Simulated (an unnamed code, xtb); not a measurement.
## C4H7BN2: which of two isomers lies lower

We compare a, `Bc1cc(N)c[nH]1`, a singlet, with b, `Bc1[nH]ccc1N`, a singlet. Both are isolated molecules in the gas phase, relaxed with r2SCAN-D4/def2-SVP; the shapes shown needn't be the lowest conformers.

a (Å):

```yaml
atoms:
  - { symbol: C, position_ang: [-0.1126, 1.1826, 0.0448] }
  - { symbol: C, position_ang: [0.1949, 0.0720, -0.7752] }
  - { symbol: C, position_ang: [-0.5211, -1.0509, -0.3148] }
  - { symbol: C, position_ang: [-1.2701, -0.6142, 0.7950] }
  - { symbol: B, position_ang: [0.3617, 2.6127, 0.0145] }
  - { symbol: N, position_ang: [-0.5595, -2.3254, -0.8753] }
  - { symbol: N, position_ang: [-1.0121, 0.7029, 0.9869] }
  - { symbol: H, position_ang: [1.1466, 2.9771, -0.8287] }
  - { symbol: H, position_ang: [-0.0474, 3.4003, 0.8419] }
  - { symbol: H, position_ang: [0.8764, 0.1047, -1.6253] }
  - { symbol: H, position_ang: [0.2689, -2.5534, -1.4154] }
  - { symbol: H, position_ang: [-0.7606, -3.0660, -0.2110] }
  - { symbol: H, position_ang: [-1.9601, -1.1671, 1.4321] }
  - { symbol: H, position_ang: [-1.4129, 1.2763, 1.7191] }
```

b (Å):

```yaml
atoms:
  - { symbol: C, position_ang: [-0.0156, 0.6621, -0.2803] }
  - { symbol: C, position_ang: [0.2599, -1.5208, -0.8437] }
  - { symbol: C, position_ang: [-0.7938, -1.4873, 0.0696] }
  - { symbol: C, position_ang: [-0.9781, -0.1278, 0.4239] }
  - { symbol: B, position_ang: [0.2548, 2.1282, -0.2476] }
  - { symbol: N, position_ang: [0.7071, -0.2682, -1.0489] }
  - { symbol: N, position_ang: [-1.9446, 0.3697, 1.2544] }
  - { symbol: H, position_ang: [1.1372, 2.6110, -0.9251] }
  - { symbol: H, position_ang: [-0.4028, 2.8566, 0.4660] }
  - { symbol: H, position_ang: [1.4685, -0.0049, -1.6611] }
  - { symbol: H, position_ang: [0.7046, -2.3765, -1.3520] }
  - { symbol: H, position_ang: [-1.3636, -2.3454, 0.4230] }
  - { symbol: H, position_ang: [-2.3284, -0.2583, 1.9489] }
  - { symbol: H, position_ang: [-1.8162, 1.3247, 1.5686] }
```

Runs give these differences E(b) − E(a): GFN2-xTB −3.9 kcal/mol; HF/STO-3G −4.7 kcal/mol (at GFN2-xTB geometries); r2SCAN-D4/def2-SVP//GFN2-xTB −5.9 kcal/mol.

Problem. Estimate E(b) − E(a) at the level CCSD(T)/def2-SVP + ΔMP2/def2-TZVPP.

Solution. Calculated at CCSD(T)/def2-SVP + ΔMP2/def2-TZVPP: E(b) − E(a) = −4.4 kcal/mol, so structure b lies lower.

The same difference at several levels:

```
                             level            geometry  E(b) − E(a) (kcal/mol)  departure from the last row (kcal/mol)  job, with rough time for the two
                          GFN2-xTB            GFN2-xTB                      −3.9                                    +0.5                      optimisation
                         HF/STO-3G            GFN2-xTB                      −4.7                                    −0.3              single point, 0.54 s
      r2SCAN-D4/def2-SVP//GFN2-xTB            GFN2-xTB                      −5.9                                    −1.6               single point, 6.9 s
                r2SCAN-D4/def2-SVP  r2SCAN-D4/def2-SVP                      −6.0                                    −1.7                optimisation, 58 s
                       HF/def2-SVP  r2SCAN-D4/def2-SVP                      −6.4                                    −2.0           part of the CCSD(T) run
                      MP2/def2-SVP  r2SCAN-D4/def2-SVP                      −4.0                                    +0.4           part of the CCSD(T) run
                  CCSD(T)/def2-SVP  r2SCAN-D4/def2-SVP                      −5.0                                    −0.7                      single point
CCSD(T)/def2-SVP + ΔMP2/def2-TZVPP  r2SCAN-D4/def2-SVP                      −4.4                                                     single point, 2.1 min
```

As drawn, both hold the same kinds of bond in the same numbers.

None of the levels shown reverses the order. The largest departure from CCSD(T)/def2-SVP + ΔMP2/def2-TZVPP is that of HF/def2-SVP, 2.0 kcal/mol. The last row adds to CCSD(T) the change of the MP2 difference between the two basis sets, here +0.7 kcal/mol.

With thermal terms from frequencies at re-optimised GFN2-xTB minima (ideal gas, soft modes damped towards free rotors, one conformer each, 298.15 K, 1 atm): on the last row, ΔE + ΔZPE = −4.3, ΔH = −4.3, ΔG = −4.1 kcal/mol.

The correlated steps freeze 7 core orbitals. Run with the unnamed code, xtb 6.7.1; the last row on 2 threads of Arm Neoverse V2 on a shared host.
